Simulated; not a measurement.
Values are calculated unless marked as measured or tabulated.
All-electron atom: U XXIII in [Xe] 4f14 5d2.

Code: a radial shooting solver on a logarithmic mesh with Libxc functionals. Model: Dirac Kohn-Sham, PBE, spin-unpolarised, spherical densities, finite nucleus; open shells fill j = l - 1/2 first; Fermi nuclear charge, rms radius 5.8571 fm.

Energy parts (Ry):
part                        energy
total                  -55779.2629
kinetic                 68279.3850
electron-nucleus      -141270.0997
Hartree                 18128.9229
exchange-correlation     -917.4711

Orbitals (lengths in bohr, moments of r in powers of bohr; <r^-3> diverges for s and p1/2):
| orbital | occ. | eigenvalue (Ry) | <r^-3> | <r^2> | <r^4> |
|---|---|---|---|---|---|
| 1s1/2 | 2 | -8537.599 | - | 0.0002621 | 1.964e-07 |
| 2s1/2 | 2 | -1625.272 | - | 0.003860 | 0.00002663 |
| 2p1/2 | 2 | -1570.266 | - | 0.002656 | 0.00001520 |
| 2p3/2 | 4 | -1288.958 | 35340 | 0.003820 | 0.00002869 |
| 3s1/2 | 2 | -437.7881 | - | 0.02494 | 0.0009447 |
| 3p1/2 | 2 | -412.4310 | - | 0.02238 | 0.0007996 |
| 3p3/2 | 4 | -347.5259 | 8779 | 0.02848 | 0.001270 |
| 3d3/2 | 4 | -306.8047 | 1563 | 0.02136 | 0.0008028 |
| 3d5/2 | 6 | -293.6164 | 1203 | 0.02298 | 0.0009166 |
| 4s1/2 | 2 | -138.2638 | - | 0.1150 | 0.01893 |
| 4p1/2 | 2 | -126.7503 | - | 0.1145 | 0.01920 |
| 4p3/2 | 4 | -109.6811 | 2339 | 0.1414 | 0.02903 |
| 4d3/2 | 4 | -91.17830 | 391.9 | 0.1401 | 0.03008 |
| 4d5/2 | 6 | -88.01423 | 294.0 | 0.1485 | 0.03366 |
| 4f5/2 | 6 | -63.70894 | 73.29 | 0.1395 | 0.03393 |
| 4f7/2 | 8 | -62.87131 | 68.67 | 0.1434 | 0.03574 |
| 5s1/2 | 2 | -56.55148 | - | 0.4562 | 0.2848 |
| 5p1/2 | 2 | -51.84708 | - | 0.4835 | 0.3230 |
| 5p3/2 | 4 | -47.15194 | 658.9 | 0.5747 | 0.4533 |
| 5d3/2 | 2 | -39.85022 | 102.7 | 0.6518 | 0.5947 |
| 5d5/2 | 0 | -39.02363 | 77.80 | 0.6803 | 0.6464 |

The highest occupied level is 5d3/2 at -542.19 eV. The density falls to 0.001 e/bohr^3 at r = 1.67 bohr. For comparison, the ionisation energy in NIST's Atomic Spectra Database is 557 eV (theoretical). In exact Kohn-Sham theory the highest level is minus the ionisation energy; the functional's error, spin-orbit coupling or QED terms that a run lacks, the filling of open shells and the uncertainty of a tabulated value can all part the two.

Beside tabulated values, note that spin-unpolarised runs miss the spin-polarisation part of the exchange energy of open shells.

The run behind this needed 0.17 s of wall time on one thread (processor not recorded).
